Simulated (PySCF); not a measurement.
Ground-state electric properties of a mixed set of molecules.

All values: B3LYP/def2-SVPD (PySCF) at PBE0-D3(BJ)/def2-SVP geometries, gas phase, one conformer each. Core orbitals are frozen in the response; Δα² is half the sum of the squared differences of the principal polarisabilities.

Question: Rank by vertical ionisation energy (ΔSCF), lowest first.
A. `C#C[C@@H]1COC[C@@H](F)[SiH2]1`
B. `FC(F)(F)[Si@H]1CCC[SiH2]1`
C. `C[SiH2]/C=C(/[SiH3])C(F)(F)F`
D. `C=C[SiH2]C[SiH2]C(F)(F)F`
E. `C[SiH](C)C1=C(F)C=CO1`
F. `C#C[C@@H]1COC[C@H](F)[SiH2]1`

Answer: E (8.59 eV), A (9.16 eV), F (9.31 eV), B (9.66 eV), D (9.91 eV), C (10.07 eV).

Question: Rank by polarisability anisotropy Δα, lowest first.
A. `[CH2:1]=[CH:2][Si@@H:3]([C:4]#[C:5][CH2:6][F:7])[O:8][CH3:9]` with C1–C2–Si3–C4 119°, C2–Si3–O8–C9 -173°
B. `[CH:1]#[C:2][C@@H:3]1[CH2:4][O:5][CH2:6][C@@H:7]([F:8])[SiH2:9]1` with C2–C3–C4–O5 176°, C3–C4–O5–C6 75°, C4–O5–C6–C7 -70°, O5–C6–C7–F8 -66°
C. `[CH2:1]=[CH:2][SiH2:3][CH2:4][SiH2:5][C:6]([F:7])([F:8])[F:9]` with C1–C2–Si3–C4 -117°, C2–Si3–C4–Si5 -166°, Si3–C4–Si5–C6 -54°
D. `[F:1][C:2]([F:3])([F:4])[Si@H:5]1[CH2:6][CH2:7][CH2:8][SiH2:9]1` with C2–Si5–C6–C7 136°, Si5–C6–C7–C8 -49°, C6–C7–C8–Si9 54°, C7–C8–Si9–Si5 -30°

Answer: D (3.06 Å³), B (6.12 Å³), C (6.43 Å³), A (7.09 Å³).

Question: Rank by mean static polarisability, lowest first.
A. `C1C[Si@H](C(F)(F)F)[SiH2]C1`
B. `[SiH3]/C(=C/[SiH2]C)C(F)(F)F`
C. `C#C[C@@H]1COC[C@H](F)[SiH2]1`
D. `C=C[SiH2]C[SiH2]C(F)(F)F`

Answer: C (14.81 Å³), A (15.44 Å³), D (15.83 Å³), B (16.09 Å³).

All values together:

```csv
SMILES,formula,μ (D),HOMO (eV),LUMO (eV),α (Å³),Δα (Å³),electrons,α per electron (Å³),ΔSCF removal energy (eV)
C=C[Si@@H](C#CCF)OC,C6H9FOSi,1.55,-7.80,-1.25,15.63,7.09,76,0.206,–
C[SiH](C)c1occc1F,C6H9FOSi,0.83,-6.53,-0.54,14.89,6.07,76,0.196,8.59
C=C[SiH2]C[SiH2]C(F)(F)F,C4H9F3Si2,3.20,-7.83,-0.89,15.83,6.43,88,0.180,9.91
FC(F)(F)[Si@H]1CCC[SiH2]1,C4H9F3Si2,3.03,-7.67,-0.50,15.44,3.06,88,0.176,9.66
C#C[C@@H]1COC[C@@H](F)[SiH2]1,C6H9FOSi,2.13,-7.20,0.10,14.84,6.12,76,0.195,9.16
C[SiH2]/C=C(/[SiH3])C(F)(F)F,C4H9F3Si2,2.07,-8.19,-1.84,16.09,6.28,88,0.183,10.07
C#C[C@@H]1COC[C@H](F)[SiH2]1,C6H9FOSi,1.08,-7.31,-0.04,14.81,6.18,76,0.195,9.31
```

Conformers: `[CH2:1]=[CH:2][Si@@H:3]([C:4]#[C:5][CH2:6][F:7])[O:8][CH3:9]` with C1–C2–Si3–C4 119°, C2–Si3–O8–C9 -173°; `[CH3:1][SiH:2]([CH3:3])[c:4]1[o:5][cH:6][cH:7][c:8]1[F:9]` with C1–Si2–C4–O5 60°; `[CH2:1]=[CH:2][SiH2:3][CH2:4][SiH2:5][C:6]([F:7])([F:8])[F:9]` with C1–C2–Si3–C4 -117°, C2–Si3–C4–Si5 -166°, Si3–C4–Si5–C6 -54°; `[F:1][C:2]([F:3])([F:4])[Si@H:5]1[CH2:6][CH2:7][CH2:8][SiH2:9]1` with C2–Si5–C6–C7 136°, Si5–C6–C7–C8 -49°, C6–C7–C8–Si9 54°, C7–C8–Si9–Si5 -30°; `[CH:1]#[C:2][C@@H:3]1[CH2:4][O:5][CH2:6][C@@H:7]([F:8])[SiH2:9]1` with C2–C3–C4–O5 176°, C3–C4–O5–C6 75°, C4–O5–C6–C7 -70°, O5–C6–C7–F8 -66°; `[CH3:1][SiH2:2]/[CH:3]=[C:4](/[SiH3:5])[C:6]([F:7])([F:8])[F:9]` with C1–Si2–C3–C4 -84°; `[CH:1]#[C:2][C@@H:3]1[CH2:4][O:5][CH2:6][C@H:7]([F:8])[SiH2:9]1` with C2–C3–C4–O5 180°, C3–C4–O5–C6 74°, C4–O5–C6–C7 -76°, O5–C6–C7–F8 -179°.

A dash marks a removal energy that wasn't run or isn't settled.

Question: By how much does the ΔSCF value exceed −ε(HOMO) over the species that have both?

Answer: By 1.88 to 2.08 eV, 1.99 eV on average, over 6 species.

Time and hardware: 7 timed runs behind this (TDDFT B3LYP/def2-SVPD; inputs of 18 atoms) took 4.6 to 16 min of wall time each (median 10 min), on one thread of various AMD EPYC, Arm Neoverse and Intel Xeon processors. The hosts were shared with other jobs, which can slow a run.
